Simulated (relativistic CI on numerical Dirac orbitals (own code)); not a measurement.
Method of calculation: Dirac-Coulomb-Breit CI, orbitals from a KLI potential per configuration, model QED (radiative potential, 1s self-energy scaled to tabulated hydrogen-like ionisation energies), unscaled Slater integrals (own radial code, finite nucleus).

The strongest absorption lines from the ground level of an ion, among the configurations computed and to levels below about 650 eV (vacuum wavelength in nm, gf): 3.0019 (0.0008), 3.6717 (0.0032), 4.7022 (3.2), 5.7694 (1.2).

**Question.** Which ion is it?
A. Lr39+
B. Bk33+
C. Fm38+
D. Fm36+

**Answer.** D. Fm36+ has 64 electrons and the ground level 4f14 5s2 5p2 3P_0; the strongest line goes to 4f14 5s2 5p 5d 3D°_1. The pattern of lines fixes the number of electrons, and along that sequence the line energies rise steadily with the charge (about as its square where n changes within one kind of shell, about linearly where n is kept but much faster in heavy ions where fine structure, which grows about as Z⁴, sets the gap, and irregularly where shells cross), which fixes Z. Configurations outside the model, such as inner-shell arrays, can give stronger lines. At this charge energies of transitions that change n are usually good to better than 1 %, and those within a shell (Δn = 0) to a few per cent.

LS names give the leading component of a level, which can be under half, so a name can repeat, a term be missing and a line seem to break the LS rules.

Timing: the calculation behind this took 1.7 s of wall time on one thread (processor not recorded).
